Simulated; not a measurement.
Born–Oppenheimer molecular dynamics of CH6N2OSn (11 atoms, charge 0, multiplicity 1). It starts at the highest image of a converged band, a first-order saddle point between two minima.

Theory: RKS LDA/def2-SVP.

```
ensemble                      : NVE (velocity Verlet)
time step                     : 0.5 fs
steps asked                   : 200
starting velocities drawn for : 300 K
seed                          : 3425
```

First frame:

```xyz
11
Properties=species:S:1:pos:R:3
N -0.284 0.441 1.328
C 0.883 0.189 0.634
N 1.112 -1.007 0.047
Sn 0.359 0.554 -1.802
O -1.542 0.421 -1.015
H -0.280 1.350 1.804
H -1.104 0.368 0.663
H 1.772 0.820 0.839
H 0.318 -1.638 0.273
H 0.859 -1.205 -1.381
H -2.027 -0.349 -1.369
```

Q: What does the run give?

A: All steps were run.

| Item | Value |
| --- | --- |
| steps done | 200 |
| time covered | 100 fs |
| mean temperature over the second half | 628 K |
| spread of the potential energy over the second half | 22.5 meV per atom |
| mean potential energy of the second half above the start | -34.6 meV per atom |

The conserved energy stayed within 0.19 meV per atom of its start (net change 0.04 meV per atom), so the integration is sound. The kinetic energy rose, since the run started high on the potential surface and went downhill. It ends in pieces (CH4N2 + H2OSn), so much of that is their flight and rotation, not heat. A run of 0.1 ps of so small a system gives no equilibrium averages. The orbitals stay closed-shell, which can raise the energy where a bond breaks towards radicals; this wasn't checked here.

Q: What happens to the structure?

A: Between its relaxed ends the band would form C2–Sn4, N3–H10 and break Sn4–H10. These pairs go: C2–Sn4 2.52 → 3.30 Å, N3–H10 1.46 → 2.71 Å, Sn4–H10 1.88 → 1.74 Å. In the last frame they stand as before the step (other bonds may differ from the relaxed reactants and products). It ends as CH4N2 + H2OSn. Pairs count as bonded within 1.25 times the sum of covalent radii (0.12 Å more for H–H). The details hang on the random start.

Q: How do temperature and energy run in time?

A: 
| time (fs) | T (K) | potential energy less start (eV) | conserved less start (meV/atom) |
| --- | --- | --- | --- |
| 0 | 300 | 0.000 | 0.00 |
| 5 | 248 | 0.061 | 0.07 |
| 10 | 528 | -0.265 | 0.05 |
| 15 | 894 | -0.690 | 0.05 |
| 20 | 935 | -0.737 | 0.11 |
| 25 | 817 | -0.600 | 0.12 |
| 30 | 745 | -0.516 | 0.11 |
| 35 | 535 | -0.272 | 0.14 |
| 40 | 436 | -0.157 | 0.08 |
| 45 | 444 | -0.167 | 0.10 |
| 50 | 578 | -0.322 | 0.08 |
| 55 | 761 | -0.535 | 0.07 |
| 60 | 854 | -0.643 | 0.12 |
| 65 | 879 | -0.672 | 0.10 |
| 70 | 775 | -0.551 | 0.13 |
| 75 | 759 | -0.533 | 0.10 |
| 80 | 640 | -0.394 | 0.09 |
| 85 | 519 | -0.255 | 0.03 |
| 90 | 347 | -0.054 | 0.05 |
| 95 | 300 | 0.000 | 0.05 |
| 100 | 401 | -0.117 | 0.04 |

Run time: 2.3 min on 2 threads of Intel(R) Xeon(R) 6975P-C (Granite Rapids), with other jobs on the host, peak memory 0.19 GiB.
